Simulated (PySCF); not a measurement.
**Db(62+): ionisation energy**

Db(62+) [Kr] 4d7 [4d3/2^4 4d5/2^3, M_J = 9/2] → Db(63+) [Kr] 4d6 [4d3/2^4 4d5/2^2, M_J = 4], as a difference of total energies. Computed with PySCF 2.14 in an uncontracted even-tempered set (16 s from 11 bohr⁻², ratio 2.8; 14 p from 15 bohr⁻², ratio 2.8; 9 d from 15 bohr⁻², ratio 2.8; 3 f from 59 bohr⁻², ratio 3), with the two-component X2C-1e Hamiltonian. Correlated levels: [Ar] 3d10 frozen; the 88 highest virtual spinors dropped. "Screened" scales the spin-orbit matrix elements by Boettger's factors to mimic the two-electron term; Breit and QED terms are absent.

```
                    method  ionisation energy (eV)
           GHF (spin-free)                  4278.0
          GMP2 (spin-free)                  4278.3
 GHF (screened spin-orbit)                  4235.6
GMP2 (screened spin-orbit)                  4235.4
```

Breit and QED terms and the two-electron picture change are absent.

The spin-free rows relax to the high-spin LS determinant and lack the spin-orbit shift.

The labels give the starting determinants; with spin-orbit coupling the two ends relaxed to ⟨J²⟩ = 24.75, ⟨L²⟩ = 17.02, ⟨S²⟩ = 2.75 and ⟨J²⟩ = 20.00, ⟨L²⟩ = 14.28, ⟨S²⟩ = 2.98.

For comparison: 4237 ± 15 eV (theoretical estimate listed by NIST; NIST Atomic Spectra Database, ionization energies).
